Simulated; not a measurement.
Reactions of C$_{2}$H$_{6}$F$_{2}$OSi$_{2}$ (`C=C[SiH2]O[SiH](F)F`).

Calculated with an electronic-structure code (gas phase, PBE0-D4/def2-TZVP geometries, no zero-point term in ΔE). CCSD(T)/CBS is the MP2 limit (def2-TZVPP, def2-QZVPP) plus CCSD(T) − MP2 in def2-TZVPP, frozen cores. This one scheme is used for every species. DFT in def2-TZVPP. Elements past krypton have def2 core potentials. For Ge, Sn outer-core shells are correlated without core-valence functions, which leaves a few kJ/mol of doubt a bond. Scalar relativity is left out up to krypton. Each species was taken in one conformer, which may not be the lowest.

| reaction | B2PLYP (kJ/mol) |
| --- | --- |
| `C=C[SiH2]O[SiH](F)F` + H–F → `F[SiH](F)F` + `C=C[SiH2]O` | -19 |
| `C=C[SiH2]O[SiH](F)F` + `O=C([SiH3])S` → `C=C[SiH2]C(=O)S` + `F[SiH](F)O[SiH3]` | 3 |
| `C=C[SiH2]O[SiH](F)F` + `F[SiH3]` → `F[SiH](F)F` + `C=C[SiH2]O[SiH3]` | 8 |
| `C=C[SiH2]O[SiH](F)F` + `C#N` → `N#C[SiH](F)F` + `C=C[SiH2]O` | 113 |
| `C=C[SiH2]O[SiH](F)F` + `[NH2][GeH3]` → `F[SiH](F)[NH][GeH3]` + `C=C[SiH2]O` | 56 |
| `C=C[SiH2]O[SiH](F)F` + `CB[SiH3]` → `CB[SiH](F)F` + `C=C[SiH2]O[SiH3]` | 45 |
| `C=C[SiH2]O[SiH](F)F` + `O[Si](O)(F)[SiH3]` → `C=C[SiH2][Si](O)(O)F` + `F[SiH](F)O[SiH3]` | 11 |
| `C=C[SiH2]O[SiH](F)F` + `CCCO` → `O[SiH2]O[SiH](F)F` + `C=CCCC` | -160 |
| `C=C[SiH2]O[SiH](F)F` + `CC(=O)O` → `CC(=O)O[SiH](F)F` + `C=C[SiH2]O` | 44 |
| `C=C[SiH2]O[SiH](F)F` + `[SnH4]` → `C=C[SiH2][SnH3]` + `O[SiH](F)F` | 87 |

Task: Give the CCSD(T)/CBS values in the same order. (Best estimate.)

Result: the program gave: -11, 4, 8, 116, 55, 48, 11, -160, 43, 81 kJ/mol.

Largest T1 diagnostic: 0.017, for `O=C([SiH3])S`.

Wall times of runs on species here (2 to 15 atoms): PBE0-D4/def2-TZVPP single point (25 runs), 0.15 to 15 s each on 2 to 4 threads, plus one NVIDIA H100 GPU for 3 of the runs; PBE0-D4/def2-TZVP vibrational analysis (17 runs), 1.2 s to 4 min each on 2 to 4 threads, plus one NVIDIA H100 GPU for one of the runs. They ran on various AMD EPYC, Arm Neoverse and Intel Xeon processors (where recorded). Some hosts and some GPUs were shared with other jobs. The program was a development build.
